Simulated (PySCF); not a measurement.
Someone meant to run HF/6-31G*, IEF-PCM(water) run with PySCF on CH₃BCl₂ (SMILES CB(Cl)Cl), singlet, at a GFN2-xTB geometry.

PySCF was given this input:
```python
from pyscf import gto, scf, solvent

mol = gto.Mole()
mol.atom = '''
    B    -0.20108501    0.16361280   -0.16112342
    Cl    1.41904673   -0.06628085   -0.69366466
    Cl   -0.67274080   -0.55528024    1.32610956
    C    -1.21620893    1.01107967   -1.02709883
    H    -2.19280592    1.10677641   -0.56127869
    H    -1.35866108    0.56186831   -2.00919821
    H    -0.83305510    2.01335184   -1.21287611
'''
mol.basis = '6-31g*'
mol.verbose = 3
mol.build()

mf = scf.RHF(mol)
mf = mf.PCM()
mf.with_solvent.method = 'IEFPCM-SMD'
mf.with_solvent.eps = 78.3553
mf.kernel()
```

It wrote (shortened):

```
WARN: PCM is an experimental feature. It is still in testing.
Features and APIs may be changed in the future.

Traceback (most recent call last):
  File "input.py", line 21, in <module>
  File "<string>", line 2, in kernel
  File "site-packages/pyscf/scf/hf.py", line 2099, in scf
  File "site-packages/pyscf/scf/hf.py", line 132, in kernel
  File "site-packages/pyscf/solvent/_attach_solvent.py", line 88, in get_veff
  File "site-packages/pyscf/solvent/ddcosmo.py", line 764, in kernel
  File "site-packages/pyscf/solvent/pcm.py", line 470, in _get_vind
  File "site-packages/pyscf/solvent/pcm.py", line 445, in build
RuntimeError: Unknown implicit solvent model: IEFPCM-SMD
```

Task: Find the mistake and give the fix.

Result: The model's name is misspelt. The run stops with an error: `RuntimeError: Unknown implicit solvent model: IEFPCM-SMD`. Mend: 'IEF-PCM'.
```diff
 mf = mf.PCM()
-mf.with_solvent.method = 'IEFPCM-SMD'
+mf.with_solvent.method = 'IEF-PCM'
 mf.with_solvent.eps = 78.3553
```
The mended run converges to -983.35657 Eh.
